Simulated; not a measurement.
Effect of the nuclear size on the fermium ion Fm2+, [Rn] 5f12. Method: Dirac Kohn-Sham, LDA (Slater exchange, Perdew-Wang correlation), spin-unpolarised, spherical densities, finite nucleus; open shells are shared between the two j in proportion to 2j + 1; Fermi nuclear charge, rms radius 5.89 fm; computed with a radial shooting solver on a logarithmic mesh with Libxc functionals. The rms radius is varied about that value; shifts are against it.

| rms radius (fm) | total energy shift (eV) | density at nucleus (e/bohr^3) | 1s1/2 shift (meV) | 2s1/2 shift (meV) | 5p1/2 shift (meV) | 6s1/2 shift (meV) | 6p1/2 shift (meV) | 5f7/2 shift (meV) | 7s1/2 (empty) shift (meV) |
|---|---|---|---|---|---|---|---|---|---|
| 5.1966 | -175 | 1.321e+07 | -66100 | -12200 | -22.4 | -44.7 | -3.72 | 2.57 | -6.14 |
| 5.5321 | -90.8 | 1.265e+07 | -34200 | -6300 | -11.6 | -23.1 | -1.93 | 1.33 | -3.18 |
| 5.8852 | 0 | 1.212e+07 | 0.000 | 0.000 | 0.000 | 0.000 | 0.000 | 0.000 | 0.000 |
| 6.2207 | 87.9 | 1.166e+07 | 33100 | 6100 | 11.3 | 22.4 | 1.87 | -1.29 | 3.07 |
| 6.768 | 234 | 1.1e+07 | 88300 | 16300 | 30.2 | 59.6 | 5.01 | -3.43 | 8.20 |

Slopes of the eigenvalues against <r^2> in GHz/fm^2, as finite differences over the two radii next to the reference (eigenvalue slopes, not the field-shift constants of lines): 1s1/2 2010000, 2s1/2 370000, 5p1/2 685, 6s1/2 1360, 6p1/2 114, 5f7/2 -78.2, 7s1/2 (empty) 187.

Timing: 5 timed runs behind this took 0.2 s of wall time each, on one thread (processor not recorded).
